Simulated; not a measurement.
Consider the cleavage of the B–Si bond: `B[SiH](B)CF` + `O[Si](O)(O)O` → `BO[Si](O)(O)O` + `B[SiH2]CF`.

Program: an electronic-structure code. Geometries: PBE0-D4/def2-TZVP. ΔE: electronic, gas phase. CCSD(T)/CBS is the MP2 limit (def2-TZVPP, def2-QZVPP) plus CCSD(T) − MP2 in def2-TZVPP, frozen cores. This one scheme is used for every species. Functionals use def2-TZVPP. One conformer a species, not always the lowest.

CCSD(T)/CBS gives -1.49 eV.

(1) Another level gave -1.59 eV. Which?
A. HF/def2-TZVPP
B. PBE-D4/def2-TZVPP
C. CCSD(T)/def2-TZVPP
D. SCS-MP2/def2-TZVPP

Largest T1 diagnostic among the species: 0.014.

Answers

(1) D. SCS-MP2/def2-TZVPP -1.59, HF/def2-TZVPP -1.68, PBE-D4 -1.37, CCSD(T)/def2-TZVPP -1.51 eV.

From PBE to PBE0 (25 % exact exchange), in def2-TZVPP and without D4, ΔE moves by −0.05 eV. In def2-TZVPP, CCSD(T) changes the Hartree–Fock value by +0.17 eV (the triples alone add +0.01 eV) and MP2 changes it by +0.12 eV.

CCSD(T)/CBS has its own doubt, a few kJ/mol and more with outer-core shells, so smaller differences from it don't rank the levels.

Wall times of runs on species here (9 to 12 atoms): PBE-D4/def2-TZVPP single point (4 runs), 2.6 to 4.8 s each; PBE0-D4/def2-TZVP vibrational analysis (3 runs), 1.9 to 4.1 min each. They ran on 2 to 4 threads of Arm Neoverse V1 or Arm Neoverse V2 (where recorded). Some hosts were shared, and the program was a development build.
